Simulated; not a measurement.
Values are calculated unless marked as measured or tabulated.
Se III, 32 electrons, occupied as [Ar] 3d10 4s2 4p1.5 4d0.5 (fractional occupations, a model configuration).

Level of theory: Dirac Kohn-Sham, PBEsol, spin-unpolarised, spherical densities, finite nucleus; open shells fill j = l - 1/2 first; Fermi nuclear charge, rms radius 4.14 fm (a radial shooting solver on a logarithmic mesh with Libxc functionals).

Energy parts (hartree):
total: -2427.02935
kinetic: 2485.05574
electron-nucleus: -5834.02271
Hartree: 1007.43661
exchange-correlation: -85.49899

Orbitals (lengths in bohr, moments of r in powers of bohr):
orbital,occ.,eigenvalue (hartree),<r^2>,<r^4>,<1/r>
1s1/2,2,-459.9591,0.002619,0.00001766,34.54
2s1/2,2,-59.89902,0.04527,0.003552,7.680
2p1/2,2,-53.84475,0.03489,0.002458,7.648
2p3/2,4,-52.31168,0.03635,0.002647,7.411
3s1/2,2,-8.73063,0.3798,0.2304,2.498
3p1/2,2,-6.66013,0.3982,0.2707,2.379
3p3/2,4,-6.44409,0.4126,0.2906,2.322
3d3/2,4,-2.87069,0.4884,0.5296,2.045
3d5/2,6,-2.83767,0.4950,0.5441,2.030
4s1/2,2,-1.42954,3.202,15.81,0.7894
4p1/2,1.5,-0.98985,4.325,29.88,0.6735
4p3/2,0,-0.97019,4.455,31.67,0.6619
4d3/2,0.5,-0.42146,10.95,203.5,0.4193
4d5/2,0,-0.42003,11.03,206.2,0.4178

The highest occupied level is 4d3/2 at -11.469 eV. The configuration is held as typed, so some empty levels lie below it. Summed over all electrons, <r^2> = 26.81 bohr^2, which gives a Langevin (diamagnetic) susceptibility term of -21.2 x 10^-6 cm^3/mol. The density falls to 0.001 e/bohr^3 at r = 3.80 bohr.

Cost: the calculation behind this took 0.15 s of wall time on one thread (processor not recorded).
